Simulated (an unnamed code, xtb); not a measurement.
**C2H3BF−: which of two isomers lies lower**

We compare X, `C=C=[BH-]F`, a singlet, with Y, `C#C[BH2-]F`, a singlet. Both are isolated ions in the gas phase, relaxed with r2SCAN-D4/def2-SVPD.

X (Å):

```json
{"atom": "C", "x (Å)": "-0.8353", "y (Å)": "0.7079", "z (Å)": "-1.3093"}
{"atom": "C", "x (Å)": "0.3492", "y (Å)": "1.2768", "z (Å)": "-1.4879"}
{"atom": "B", "x (Å)": "-2.1128", "y (Å)": "0.0688", "z (Å)": "-1.1632"}
{"atom": "F", "x (Å)": "-2.9399", "y (Å)": "0.2237", "z (Å)": "-0.0198"}
{"atom": "H", "x (Å)": "-2.6012", "y (Å)": "-0.6675", "z (Å)": "-2.0148"}
{"atom": "H", "x (Å)": "0.4898", "y (Å)": "2.2713", "z (Å)": "-1.9643"}
{"atom": "H", "x (Å)": "1.3093", "y (Å)": "0.8131", "z (Å)": "-1.1733"}
```

Y (Å):

| atom | x (Å) | y (Å) | z (Å) |
| --- | --- | --- | --- |
| C | -0.5662 | 0.0464 | 0.4961 |
| C | -1.3489 | 0.3094 | 1.4069 |
| B | 0.4554 | -0.2631 | -0.6893 |
| F | 0.5413 | -1.7016 | -0.9312 |
| H | -2.0336 | 0.5311 | 2.2028 |
| H | 0.0625 | 0.3145 | -1.7213 |
| H | 1.5783 | 0.1795 | -0.3796 |

Energies in hartree; the thermal terms are from r2SCAN-D4/def2-SVPD harmonic frequencies (ideal gas, rigid rotor, one conformer each, 298.15 K, 1 atm) and include the zero-point energy:

```
                               X           Y
E, CCSD(T)/def2-SVPD  −202.071885  −202.082693
    E, MP2/def2-SVPD  −202.020030  −202.034720
  E, MP2/def2-TZVPPD  −202.370269  −202.384303
   zero-point energy     0.042660     0.040749
        H(298 K) − E     0.048246     0.046456
        G(298 K) − E     0.015946     0.013995
```

Correct the CCSD(T) difference for the basis set by the MP2 change, then work out ΔE, ΔE₀, ΔH and ΔG for X → Y in kJ/mol (1 Eh = 2625.50 kJ/mol) and the equilibrium ratio [Y]/[X].

1. Differences Y − X: CCSD(T) −0.010808, MP2 in the small set −0.014690, MP2 in the large set −0.014034 Eh.
2. ΔE = −0.010808 + (−0.014034 − (−0.014690)) = −0.010152 Eh = −26.65 kJ/mol.
3. ΔE₀ = ΔE + ΔZPE = −0.010152 + (−0.001911) Eh = −31.67 kJ/mol.
4. ΔH = ΔE + (−0.001790) Eh = −31.35 kJ/mol.
5. ΔG = ΔE + (−0.001951) Eh = −31.78 kJ/mol, so ΔS = (ΔH − ΔG)/T = +1.4 J/(mol K).
6. kT = 0.9442 mEh, so K = [Y]/[X] = exp(−ΔG/kT) = exp(+12.82) ≈ 3.7 × 10^5.

Structure Y is favoured at this temperature. An error of 4 kJ/mol in ΔG would change K by a factor of 5. Mirror images and further conformers aren't counted.

As drawn, Y has 1 C≡C, 1 C–B, 1 B–H in place of 1 C=C, 1 C=B, 1 C–H.

Other levels gave ΔE = −67.0 (GFN2-xTB); −92.5 (HF/STO-3G, GFN2-xTB geometries); −7.5 (r2SCAN-D4/def2-SVPD//GFN2-xTB); −9.8 (r2SCAN-D4/def2-SVPD); −28.4 (HF/def2-SVPD); −38.6 (MP2/def2-SVPD); −28.4 (CCSD(T)/def2-SVPD) kJ/mol. The correlated steps freeze 4 core orbitals. Programs: unnamed code, xtb 6.7.1.

Wall time of the runs with 7 atoms in the input: unnamed code (12 runs), 0.55 s to 3.3 min each. They ran on 2 threads of AMD EPYC (Zen 3). The times give a sense of scale. The hosts were shared, so the times are rough. The unnamed code was a development build.
